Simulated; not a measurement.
All-electron atom: Ra2+ in [Hg] 6p5 7p1 (not the ground configuration). Method: scalar-relativistic Kohn-Sham, r2SCAN, spin-unpolarised, spherical densities, finite nucleus; meta-GGA in the generalised Kohn-Sham scheme; Fermi nuclear charge, rms radius 5.7211 fm; computed with a radial shooting solver on a logarithmic mesh with Libxc functionals. Some entries of the table are withheld. Estimate them.

| orbital | occ. | eigenvalue (eV) | <r^2> (bohr^2) | <1/r> (bohr^-1) |
|---|---|---|---|---|
| 1s | 2 | -104260.5 | 0.0002964 | 113.5 |
| 2s | 2 | -19210.84 | 0.004452 | 26.74 |
| 2p | 6 | -16194.02 | 0.003897 | 22.83 |
| 3s | 2 | -4793.079 | 0.02849 | (1) |
| 3p | 6 | -3942.229 | 0.03010 | 8.782 |
| 3d | 10 | -3149.732 | 0.02503 | 8.179 |
| 4s | 2 | -1198.008 | 0.1333 | 4.292 |
| 4p | 6 | -918.5158 | 0.1540 | 3.819 |
| 4d | 10 | (2) | 0.1698 | 3.444 |
| 4f | 14 | -293.6769 | 0.1773 | 3.085 |
| 5s | 2 | -264.5816 | (3) | 1.883 |
| 5p | 6 | -181.2290 | 0.7660 | 1.630 |
| 5d | 10 | -88.7772 | 1.125 | 1.325 |
| 6s | 2 | -53.0773 | (4) | 0.7874 |
| 6p | 5 | (5) | 4.487 | (6) |
| 7p | 1 | -10.4323 | 26.01 | 0.2532 |

Answer. 
(1) 3s <1/r> (bohr^-1): 9.898
(2) 4d eigenvalue (eV): -617.9540
(3) 5s <r^2> (bohr^2): 0.6014
(4) 6s <r^2> (bohr^2): 3.065
(5) 6p eigenvalue (eV): -33.4517
(6) 6p <1/r> (bohr^-1): 0.6401

Time and hardware: the calculation behind this needed 0.14 s on one thread (processor not recorded).
